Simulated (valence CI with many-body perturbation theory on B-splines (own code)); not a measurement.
# Lv102+: key properties

Computed by valence CI with perturbative core correlation (CI+MBPT): four valence electrons over a frozen Dirac-Fock core [Ne], radial functions for each j: 11 s, 11 p, 10 d, 8 f, 5 g, 2 h, with the one-electron correlation potential Σ1, the two-electron term Σ2, the three-electron term Σ3, Breit, model QED; selected CI, second order for the rest, scaled by the run's own slope (own B-spline code, finite nucleus).

No measured spectrum was set against this ion. As an estimate, large intervals hold to a few tenths of a per cent, small ones and those within an open d or f shell to about a per cent. Among the levels kept, up to 1100 cm⁻¹ of a level comes from second order outside the variational space, and about a tenth of that is noise between levels of different J, which matters for small intervals. The start configuration was taken from a lighter ion of the sequence.

Levels are named by their leading jj configuration (3d3/2^4 stands for four electrons in 3d with j = 3/2), which in mixed levels can hold well under half, so a name can repeat and another be missing.

Rates and lifetimes use the calculated energies. Strong lines usually hold to 10 to 20 %, long lifetimes can be off by a factor of two.

(1) What is the ground level?

(2) Among levels below 12591 eV, which E1 lines absorb most strongly from the ground level?

(3) What is the ionisation energy?

(4) Name the longest-lived excited levels whose lifetime is computed, and their main decay.

(5) Where does the other parity begin?

(6) How well does LS coupling describe the low levels?

Results:

(1) (3s^2 3p1/2^2) J=0, composition 67 % 3s²3p² ³P + 33 % 3s²3p² ¹S.

(2) to (3s^2 3p1/2 3d3/2) J=1 at 0.2983 nm, f = 2.00; to (3s 3p1/2^2 4p1/2) J=1 at 0.1185 nm, f = 0.288; to (3s 3p1/2^2 3p3/2) J=1 at 0.3067 nm, f = 0.242.

(3) 21402 eV.

(4) (3s^2 3p1/2 3d3/2) J=2 at 4060 eV lives 31.2 ps, mostly by E1 to (3s^2 3p1/2 3p3/2) J=2; (3s^2 3p1/2 3p3/2) J=2 at 3683 eV lives 23.2 ps, mostly by E2 to (3s^2 3p1/2^2) J=0; (3s 3p1/2^2 3p3/2) J=2 at 4003 eV lives 13.1 ps, mostly by E1 to (3s^2 3p1/2 3p3/2) J=1.

(5) At (3s 3p1/2^2 3p3/2) J=2, 4003 eV.

(6) Among the lowest 20 levels the leading LS term, summed over configurations, holds 58 % on average. For single configurations the figures are 55 % in LS and 93 % in jj coupling. Terms mix most in the J = 2 level at 5099 eV, where the leading one holds 27 %.

Timing: the calculation behind this needed 2.2 min of wall time on one thread of Arm Neoverse V1. The host was shared, so the time is rough.
